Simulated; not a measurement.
Input:

```yaml
crystal:
  periodic: [false, false, false]
  atoms:
    - { symbol: B, position_ang: [-0.2361, -1.2085, 0.5832] }
    - { symbol: C, position_ang: [0.7469, 0.3007, 1.0136] }
    - { symbol: F, position_ang: [0.3153, -1.9019, -0.4184] }
    - { symbol: F, position_ang: [-0.6158, -1.9004, 1.6496] }
    - { symbol: H, position_ang: [-1.2679, 0.0947, -0.9591] }
    - { symbol: F, position_ang: [-1.6678, -0.6558, -0.1028] }
    - { symbol: H, position_ang: [0.3431, 0.5959, -0.2987] }
    - { symbol: "N", position_ang: [-0.2849, 0.8517, -1.4484] }
    - { symbol: H, position_ang: [1.03, -0.0976, 1.9994] }
    - { symbol: H, position_ang: [1.7251, 0.4573, 0.5543] }
    - { symbol: H, position_ang: [0.2268, 1.2219, 1.2769] }
    - { symbol: H, position_ang: [-0.4888, 1.8221, -1.6166] }
    - { symbol: H, position_ang: [0.1742, 0.4199, -2.2328] }
magnetization:
  spin_polarized: true
basis:
  gaussian: { orbitals: "6-31G" }
hamiltonian:
  xc: hf
md:
  timestep: 0.5
  n_steps: 150
  ensemble: nve
  temperature: 100.0
  initial_velocities: maxwell_boltzmann
  seed: 303051
```

Launched with:

```bash
$ dft run input.yaml --threads 1 --pin off --max-ram 2048MiB --backend cpu --events-out ev --progress --plain --runs-dir out
```

Hardware: 1 thread of AMD EPYC 7B13 (Zen 3), on a shared host.

**Question.** Roughly how long does this run take, and how much memory?

**Answer.** 4.7 min, with a peak of 0.2 GiB, for 151 ionic steps.
